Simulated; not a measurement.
All values below come from B3LYP-D3(BJ)/def2-TZVP run with an electronic-structure code. In this run the bonds changed from the drawn structure CC1[SiH]=[SiH]1. No frequencies were computed at this level; a stability line speaks of the orbitals, not of the geometry.

Input:
```yaml
crystal:
  periodic: [false, false, false]
  atoms:
    - { symbol: C, position_ang: [-0.959873, 0.263993, -0.512915] }
    - { symbol: C, position_ang: [0.118123, -0.021381, 0.512133] }
    - { symbol: Si, position_ang: [1.164681, -1.600024, 0.198899] }
    - { symbol: Si, position_ang: [1.839944, 0.742981, 0.142308] }
    - { symbol: H, position_ang: [-1.328745, 1.289968, -0.438944] }
    - { symbol: H, position_ang: [-0.567737, 0.126511, -1.525394] }
    - { symbol: H, position_ang: [-1.816446, -0.404737, -0.397711] }
    - { symbol: H, position_ang: [-0.267224, 0.114189, 1.527508] }
    - { symbol: H, position_ang: [0.18513, -2.767187, 0.306933] }
    - { symbol: H, position_ang: [1.632147, 2.255688, 0.187182] }
basis:
  gaussian: { orbitals: def2-tzvp }
hamiltonian:
  xc: b3lyp
  dispersion: d3bj
relax:
  max_steps: 150
```

Output:

```
[...]
1146 factors; their error is unknown
mean field evaluation 1: about -17912.6794 eV, gradient 6.9e1 eV
mean field evaluation 2: about -17855.6687 eV, gradient 1.4e2 eV
mean field evaluation 4: about -17924.0694 eV, gradient 7.7e0 eV
mean field evaluation 8: about -17924.2711 eV, gradient 1.5e-1 eV
mean field evaluation 16: about -17924.3077 eV, gradient 6.2e-4 eV
mean field evaluation 32: about -17924.0450 eV, gradient 3.7e0 eV
mean field -17924.30771053 eV, -658.7061588300 hartree, gradient 1.7e-5 eV, S^2 0.000000; 3 other end points of the search recorded, 0 dependent functions left out
reference -17924.30798770 eV, -658.7061690158 hartree; 23, 23 occupied and 149, 149 virtual orbitals, 1146 factors
relax step   1: F+E_penalty+E_count = -17924.79878384 eV  Δ(F+E_penalty+E_count) = +0.000e0 eV  max|allowed force component| = 2.526e0 eV/Å  Δτ_max = 0.0000 Å  (86 SCF iters, accepted)
these checks for a lower state are left out or cut short: starts, cluster_reference, orbital_swaps, neighbouring_geometries, increment
1146 factors; their error is unknown
mean field -17925.09151681 eV, -658.7349631792 hartree, gradient 9.0e-6 eV, S^2 0.000000; 0 other end points of the search recorded, 0 dependent functions left out
reference -17925.09179378 eV, -658.7349733578 hartree; 23, 23 occupied and 149, 149 virtual orbitals, 1146 factors
relax step   2: F+E_penalty+E_count = -17925.58248851 eV  Δ(F+E_penalty+E_count) = -7.837e-1 eV  max|allowed force component| = 1.138e0 eV/Å  Δτ_max = 0.1949 Å  (39 SCF iters, accepted)
these checks for a lower state are left out or cut short: starts, cluster_reference, orbital_swaps, neighbouring_geometries, increment
1146 factors; their error is unknown
mean field -17925.43046758 eV, -658.7474193904 hartree, gradient 7.8e-5 eV, S^2 0.000000; 0 other end points of the search recorded, 0 dependent functions left out
reference -17925.43074387 eV, -658.7474295438 hartree; 23, 23 occupied and 149, 149 virtual orbitals, 1146 factors
relax step   3: F+E_penalty+E_count = -17925.92492300 eV  Δ(F+E_penalty+E_count) = -3.424e-1 eV  max|allowed force component| = 6.095e-1 eV/Å  Δτ_max = 0.1933 Å  (31 SCF iters, accepted)
these checks for a lower state are left out or cut short: starts, cluster_reference, orbital_swaps, neighbouring_geometries, increment
1146 factors; their error is unknown
mean field -17925.59933916 eV, -658.7536253065 hartree, gradient 1.1e-5 eV, S^2 0.000000; 0 other end points of the search recorded, 0 dependent functions left out
reference -17925.59961320 eV, -658.7536353774 hartree; 23, 23 occupied and 149, 149 virtual orbitals, 1146 factors
relax step   4: F+E_penalty+E_count = -17926.09481381 eV  Δ(F+E_penalty+E_count) = -1.699e-1 eV  max|allowed force component| = 4.576e-1 eV/Å  Δτ_max = 0.1948 Å  (37 SCF iters, accepted)
these checks for a lower state are left out or cut short: starts, cluster_reference, orbital_swaps, neighbouring_geometries, increment
1146 factors; their error is unknown
mean field evaluation 64: about -17925.6441 eV, gradient 1.1e-5 eV
mean field -17925.64413587 eV, -658.7552715553 hartree, gradient 1.1e-5 eV, S^2 0.000000; 0 other end points of the search recorded, 0 dependent functions left out
reference -17925.64441047 eV, -658.7552816464 hartree; 23, 23 occupied and 149, 149 virtual orbitals, 1146 factors
relax step   5: F+E_penalty+E_count = -17926.14579464 eV  Δ(F+E_penalty+E_count) = -5.098e-2 eV  max|allowed force component| = 3.895e-1 eV/Å  Δτ_max = 0.2000 Å  (37 SCF iters, accepted)
these checks for a lower state are left out or cut short: starts, cluster_reference, orbital_swaps, neighbouring_geometries, increment
1146 factors; their error is unknown
mean field -17925.69746017 eV, -658.7572311872 hartree, gradient 1.7e-5 eV, S^2 0.000000; 0 other end points of the search recorded, 0 dependent functions left out
reference -17925.69773223 eV, -658.7572411851 hartree; 23, 23 occupied and 149, 149 virtual orbitals, 1146 factors
relax step   6: F+E_penalty+E_count = -17926.19143971 eV  Δ(F+E_penalty+E_count) = -4.565e-2 eV  max|allowed force component| = 2.504e-1 eV/Å  Δτ_max = 0.1691 Å  (36 SCF iters, accepted)
these checks for a lower state are left out or cut short: starts, cluster_reference, orbital_swaps, neighbouring_geometries, increment
1146 factors; their error is unknown
mean field -17925.72331887 eV, -658.7581814769 hartree, gradient 1.3e-5 eV, S^2 0.000000; 0 other end points of the search recorded, 0 dependent functions left out
reference -17925.72359193 eV, -658.7581915116 hartree; 23, 23 occupied and 149, 149 virtual orbitals, 1146 factors
relax step   7: F+E_penalty+E_count = -17926.21855350 eV  Δ(F+E_penalty+E_count) = -2.711e-2 eV  max|allowed force component| = 1.632e-1 eV/Å  Δτ_max = 0.0993 Å  (34 SCF iters, accepted)
these checks for a lower state are left out or cut short: starts, cluster_reference, orbital_swaps, neighbouring_geometries, increment
1146 factors; their error is unknown
mean field -17925.76763838 eV, -658.7598101888 hartree, gradient 1.1e-5 eV, S^2 0.000000; 0 other end points of the search recorded, 0 dependent functions left out
reference -17925.76791231 eV, -658.7598202556 hartree; 23, 23 occupied and 149, 149 virtual orbitals, 1146 factors
relax step   8: F+E_penalty+E_count = -17926.26402704 eV  Δ(F+E_penalty+E_count) = -4.547e-2 eV  max|allowed force component| = 2.127e-1 eV/Å  Δτ_max = 0.2000 Å  (37 SCF iters, accepted)
these checks for a lower state are left out or cut short: starts, cluster_reference, orbital_swaps, neighbouring_geometries, increment
1146 factors; their error is unknown
mean field evaluation 96: about -17925.8043 eV, gradient 4.6e-3 eV
mean field -17925.80433414 eV, -658.7611587331 hartree, gradient 1.1e-5 eV, S^2 0.000000; 0 other end points of the search recorded, 0 dependent functions left out
reference -17925.80460665 eV, -658.7611687477 hartree; 23, 23 occupied and 149, 149 virtual orbitals, 1146 factors
relax step   9: F+E_penalty+E_count = -17926.30056092 eV  Δ(F+E_penalty+E_count) = -3.653e-2 eV  max|allowed force component| = 4.057e-1 eV/Å  Δτ_max = 0.1992 Å  (36 SCF iters, accepted)
these checks for a lower state are left out or cut short: starts, cluster_reference, orbital_swaps, neighbouring_geometries, increment
1146 factors; their error is unknown
mean field -17925.86103496 eV, -658.7632424499 hartree, gradient 1.7e-5 eV, S^2 0.000000; 0 other end points of the search recorded, 0 dependent functions left out
reference -17925.86130797 eV, -658.7632524828 hartree; 23, 23 occupied and 149, 149 virtual orbitals, 1146 factors
relax step  10: F+E_penalty+E_count = -17926.35842154 eV  Δ(F+E_penalty+E_count) = -5.786e-2 eV  max|allowed force component| = 2.409e-1 eV/Å  Δτ_max = 0.2000 Å  (33 SCF iters, accepted)
these checks for a lower state are left out or cut short: starts, cluster_reference, orbital_swaps, neighbouring_geometries, increment
1146 factors; their error is unknown
mean field -17925.90875097 eV, -658.7649959808 hartree, gradient 1.5e-5 eV, S^2 0.000000; 0 other end points of the search recorded, 0 dependent functions left out
reference -17925.90902474 eV, -658.7650060418 hartree; 23, 23 occupied and 149, 149 virtual orbitals, 1146 factors
relax step  11: F+E_penalty+E_count = -17926.40607067 eV  Δ(F+E_penalty+E_count) = -4.765e-2 eV  max|allowed force component| = 1.704e-1 eV/Å  Δτ_max = 0.2000 Å  (31 SCF iters, accepted)
these checks for a lower state are left out or cut short: starts, cluster_reference, orbital_swaps, neighbouring_geometries, increment
1146 factors; their error is unknown
mean field -17925.94256008 eV, -658.7662384428 hartree, gradient 1.5e-5 eV, S^2 0.000000; 0 other end points of the search recorded, 0 dependent functions left out
reference -17925.94283185 eV, -658.7662484300 hartree; 23, 23 occupied and 149, 149 virtual orbitals, 1146 factors
relax step  12: F+E_penalty+E_count = -17926.44248757 eV  Δ(F+E_penalty+E_count) = -3.642e-2 eV  max|allowed force component| = 1.143e-1 eV/Å  Δτ_max = 0.2000 Å  (31 SCF iters, accepted)
these checks for a lower state are left out or cut short: starts, cluster_reference, orbital_swaps, neighbouring_geometries, increment
1146 factors; their error is unknown
mean field evaluation 128: about -17925.9547 eV, gradient 1.7e-5 eV
mean field -17925.95473430 eV, -658.7666858371 hartree, gradient 1.7e-5 eV, S^2 0.000000; 0 other end points of the search recorded, 0 dependent functions left out
reference -17925.95500639 eV, -658.7666958363 hartree; 23, 23 occupied and 149, 149 virtual orbitals, 1146 factors
relax step  13: F+E_penalty+E_count = -17926.45625645 eV  Δ(F+E_penalty+E_count) = -1.377e-2 eV  max|allowed force component| = 1.961e-1 eV/Å  Δτ_max = 0.2000 Å  (31 SCF iters, accepted)
these checks for a lower state are left out or cut short: starts, cluster_reference, orbital_swaps, neighbouring_geometries, increment
1146 factors; their error is unknown
mean field -17925.95569499 eV, -658.7667211418 hartree, gradient 1.1e-5 eV, S^2 0.000000; 0 other end points of the search recorded, 0 dependent functions left out
reference -17925.95596716 eV, -658.7667311437 hartree; 23, 23 occupied and 149, 149 virtual orbitals, 1146 factors
relax step  14: F+E_penalty+E_count = -17926.45817299 eV  Δ(F+E_penalty+E_count) = -1.917e-3 eV  max|allowed force component| = 8.918e-2 eV/Å  Δτ_max = 0.0260 Å  (32 SCF iters, accepted)
these checks for a lower state are left out or cut short: starts, cluster_reference, orbital_swaps, neighbouring_geometries, increment
1146 factors; their error is unknown
mean field -17925.95638115 eV, -658.7667463575 hartree, gradient 1.1e-5 eV, S^2 0.000000; 0 other end points of the search recorded, 0 dependent functions left out
reference -17925.95665335 eV, -658.7667563608 hartree; 23, 23 occupied and 149, 149 virtual orbitals, 1146 factors
relax step  15: F+E_penalty+E_count = -17926.45920522 eV  Δ(F+E_penalty+E_count) = -1.032e-3 eV  max|allowed force component| = 3.483e-2 eV/Å  Δτ_max = 0.0154 Å  (33 SCF iters, accepted)
these checks for a lower state are left out or cut short: starts, cluster_reference, orbital_swaps, neighbouring_geometries, increment
1146 factors; their error is unknown
mean field -17925.95669797 eV, -658.7667580005 hartree, gradient 1.2e-5 eV, S^2 0.000000; 0 other end points of the search recorded, 0 dependent functions left out
reference -17925.95697036 eV, -658.7667680106 hartree; 23, 23 occupied and 149, 149 virtual orbitals, 1146 factors
relax step  16: F+E_penalty+E_count = -17926.45953689 eV  Δ(F+E_penalty+E_count) = -3.317e-4 eV  max|allowed force component| = 4.699e-2 eV/Å  Δτ_max = 0.0171 Å  (33 SCF iters, accepted)
these checks for a lower state are left out or cut short: starts, cluster_reference, orbital_swaps, neighbouring_geometries, increment
1146 factors; their error is unknown
mean field -17925.95653260 eV, -658.7667519234 hartree, gradient 1.1e-5 eV, S^2 0.000000; 0 other end points of the search recorded, 0 dependent functions left out
reference -17925.95680516 eV, -658.7667619396 hartree; 23, 23 occupied and 149, 149 virtual orbitals, 1146 factors
relax step  17: F+E_penalty+E_count = -17926.45972413 eV  Δ(F+E_penalty+E_count) = -1.872e-4 eV  max|allowed force component| = 2.748e-2 eV/Å  Δτ_max = 0.0152 Å  (33 SCF iters, accepted)
these checks for a lower state are left out or cut short: starts, cluster_reference, orbital_swaps, neighbouring_geometries, increment
1146 factors; their error is unknown
mean field evaluation 160: about -17925.9566 eV, gradient 1.6e-4 eV
mean field -17925.95658156 eV, -658.7667537224 hartree, gradient 1.1e-5 eV, S^2 0.000000; 0 other end points of the search recorded, 0 dependent functions left out
reference -17925.95685408 eV, -658.7667637375 hartree; 23, 23 occupied and 149, 149 virtual orbitals, 1146 factors
relax step  18: F+E_penalty+E_count = -17926.45974541 eV  Δ(F+E_penalty+E_count) = -2.128e-5 eV  max|allowed force component| = 2.412e-3 eV/Å  Δτ_max = 0.0017 Å  (34 SCF iters, accepted)
1146 factors; their error is unknown
mean field -17925.95658156 eV, -658.7667537224 hartree, gradient 1.1e-5 eV, S^2 0.000000; 1 other end points of the search recorded, 0 dependent functions left out
reference -17925.95685408 eV, -658.7667637375 hartree; 23, 23 occupied and 149, 149 virtual orbitals, 1146 factors
Total energy: -17926.46001794 eV, -658.7852546681 hartree
Atom 0 at    -0.939502     0.261747    -0.337504 Å, force    -0.000425    -0.000131    -0.000044 eV/Å
Atom 1 at     0.247665    -0.060702     0.572810 Å, force     0.001968    -0.000417     0.002412 eV/Å
Atom 2 at     0.917647    -1.841908     0.667429 Å, force    -0.001733     0.000787    -0.001215 eV/Å
Atom 3 at     1.776683     1.077946     0.582455 Å, force    -0.002032     0.000019    -0.001482 eV/Å
Atom 4 at    -1.289874     1.288666    -0.207782 Å, force    -0.000559     0.000648    -0.000473 eV/Å
Atom 5 at    -0.648570     0.143522    -1.381106 Å, force     0.000533    -0.000058    -0.000164 eV/Å
Atom 6 at    -1.789104    -0.401328    -0.156145 Å, force    -0.001045    -0.000352    -0.000535 eV/Å
Atom 7 at     0.010657     0.049232     1.654461 Å, force     0.002064    -0.000338    -0.001195 eV/Å
Atom 8 at     0.288520    -2.275141    -0.655405 Å, force     0.000789     0.000663     0.001187 eV/Å
Atom 9 at     1.425879     1.757967    -0.739213 Å, force     0.000440    -0.000820     0.001508 eV/Å
Dipole moment:    -0.280633     0.087151    -0.039099 e Å
```

Cost: roughly 100 core-seconds.
